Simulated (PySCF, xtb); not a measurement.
Al2(mu-Cl)2(OH)4 (Al2Cl2H4O4), SMILES [OH][Al]([OH])[Cl].[OH][Al]([OH])[Cl] (of the two monomers; the molecule is their bridged dimer), neutral, multiplicity 1. Other conformers were not sampled.

Harmonic wavenumbers (cm⁻¹) from GFN2-xTB (xtb) at its own minimum, in rising order: 20, 110, 116, 118, 146, 174, 176, 186, 194, 220, 244, 271, 281, 306, 328, 334, 337, 346, 357, 361, 372, 398, 781, 794, 970, 979, 3841, 3842, 3843, 3844.

Task: What does B3LYP-D3(BJ)/def2-SVP in PySCF 2.14.0 give at its own minimum? (Estimate from the structure and the level; the computed values follow.)

Result: 20, 57, 62, 142, 172, 172, 177, 194, 204, 206, 209, 215, 224, 259, 278, 349, 364, 440, 528, 542, 581, 583, 793, 811, 961, 967, 3931, 3931, 3948, 3948. Paired by order, the mean absolute difference is 59 cm⁻¹ and the zero-point energies are 34.7 and 36.1 kcal/mol.
